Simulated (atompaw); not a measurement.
## U (Z = 92): one change to a PAW (atompaw) potential, before and after

```json
{
 "Element": "uranium (U)",
 "Generator": "atompaw 4.2.0.5",
 "Type": "PAW",
 "Functional": "LDA (PW92)",
 "Relativity": "scalar-relativistic",
 "Frozen core": "[Xe] 4f14 5d10",
 "Valence charge": "14",
 "Reference configuration": "5f3 6s2 6p6 6d1 7s0 7p0 (charge +2)",
 "Partial waves": "6s (bound): rc 2.60 bohr; 7s (bound, empty): rc 2.60 bohr; 6p (bound): rc 2.60 bohr; 7p (bound, empty): rc 2.45 bohr; 6d (bound): rc 2.60 bohr; 6d channel at 1.55 Ry: rc 2.60 bohr; 5f (bound): rc 2.60 bohr; 5f channel at 0.45 Ry: rc 2.60 bohr",
 "Local potential": "troulliermartins scheme with l = 4 at 0 Ry, radius 2.50 bohr",
 "Core correction": "smooth core density matched at 1.60 bohr",
 "Augmentation charge": "besselshape compensation charge, radius 2.35 bohr; PAW radius 2.60 bohr; waves and projectors: custom polynom2 7 10 vanderbiltortho"
}
```

All-electron outer shells of the reference configuration (LDA (PW92), scalar-relativistic, ld1.x):

| shell | level (eV) | outermost node (bohr) | outermost maximum (bohr) |
| --- | --- | --- | --- |
| 5p | -220.34 | 0.41 | 0.71 |
| 5d | -112.17 | 0.43 | 0.80 |
| 6s | -61.29 | 0.78 | 1.35 |
| 6p | -36.49 | 0.89 | 1.61 |
| 5f | -16.58 | 0.44 | 1.07 |
| 7s | -15.16 | 1.73 | 3.17 |
| 6d | -14.41 | 1.07 | 2.29 |
| 7p | -10.16 | 2.15 | 4.07 |

Change: wave 7p (bound): rc 2.45 bohr becomes 7p (bound): rc 1.82 bohr.

Cutoffs: the cutoffs (Ry, on a coarse ladder) from which the occupation-weighted sum of valence levels, in a spherical-Bessel basis at the reference potential, stays within 10 and 1 mRy of its value at 400 Ry; they do not see the model core or the augmentation charge, which bear on the density cutoff.

Question: What does the change do?

Answer: The potential gets neither clearly harder nor softer (40 Ry and 80 Ry → 40 Ry and 80 Ry); the bound ghosts move from p, s to s.

```csv
quantity,base,changed
"cutoff, loose",40 Ry,40 Ry
"cutoff, tight",80 Ry,80 Ry
loose cutoff by channel (10 mRy a level),"s 10 Ry, p 18 Ry, d 15 Ry, f 21 Ry","s 10 Ry, p 12 Ry, d 15 Ry, f 21 Ry"
bound ghosts,"p, s",s
s: phases at 2.62 bohr within 0.05 rad from the reference energy up to (Ry; the scan ends near 5),-1.0,-1.0
p: phases at 2.62 bohr within 0.05 rad from the reference energy up to (Ry; the scan ends near 5),0.9,0.0
d: phases at 2.62 bohr within 0.05 rad from the reference energy up to (Ry; the scan ends near 5),3.8,3.8
f: phases at 2.62 bohr within 0.05 rad from the reference energy up to (Ry; the scan ends near 5),1.2,1.2
lowest overlap eigenvalue by channel,"s 0.68, p 1.00, d 0.87, f 1.00","s 0.68, p 0.38, d 0.87, f 1.00"
```

 A true bound ghost makes a file unfit for plane-wave use even where its test errors are small: the radial tests pick states by their node count and pass the ghost by. The cutoffs see the waves, projectors and local potential, not the compensation charge or the core.

Run times: of two timed runs behind this, the shorter needed 15 s of wall time and the longer 16 s, on one thread (processor not recorded).
